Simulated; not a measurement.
Consider the formal exchange of groups at a Ge–S bond: `[CH3][GeH]([SH])[Cl]` + `CCCCSC` → `C[S][GeH]([CH3])[Cl]` + `CCCCS`.

Isolated molecules relaxed with PBE0-D4/def2-TZVP; ΔE leaves out vibrations. CCSD(T)/CBS is the MP2 limit (def2-TZVPP, def2-QZVPP) plus CCSD(T) − MP2 in def2-TZVPP, frozen cores. Functionals use def2-TZVPP. For Ge outer-core shells are correlated without core-valence functions, which leaves a few kJ/mol of doubt a bond. Scalar relativity is left out up to krypton. Each species was taken in one conformer, which may not be the lowest.

```tsv
level	ΔE (kcal/mol)
LDA (SPW92)	4.5
ωB97X-V	3.4
BLYP	2.7
BHLYP	2.9
CAM-B3LYP	3.1
HF/def2-SVP	3.1
CCSD/def2-TZVPP	3.0
CCSD/CBS(def2)	2.9
```

**Question.** What does CCSD(T)/CBS give? (An estimate is asked.)

**Answer.** The program gave: +3.1 kcal/mol. The listed levels differ from it by 1.4, 0.3, -0.4, -0.2, 0.0, 0.0, -0.1, -0.2 kcal/mol.

Largest T1 diagnostic among the species: 0.010.

In def2-TZVPP, CCSD(T) changes the Hartree–Fock value by +0.9 kcal/mol (the triples alone add +0.2 kcal/mol) and MP2 changes it by +1.2 kcal/mol. Leaving LDA and LC-ωPBE aside and taking each functional with its dispersion term where it has one, the values, not all of them listed here, spread over 0.7 kcal/mol, from B2PLYP to B97M-V. LDA lies +1.2 kcal/mol from PBE without D4.

CCSD(T)/CBS has its own doubt, a few kJ/mol and more with outer-core shells, so smaller differences from it don't rank the levels.

Wall times of runs on species here (9 to 18 atoms): LC-wPBE/def2-TZVPP single point (3 runs), 2.7 to 5.5 s each on 2 to 3 threads, plus one NVIDIA H100 GPU for 2 of the runs; CCSD(T)/def2-QZVPP single point, 5.9 min on one NVIDIA H100 GPU, with 3 threads. The processor was AMD EPYC 7R13 (where recorded). Some hosts and some GPUs were shared, and the program was a development build.
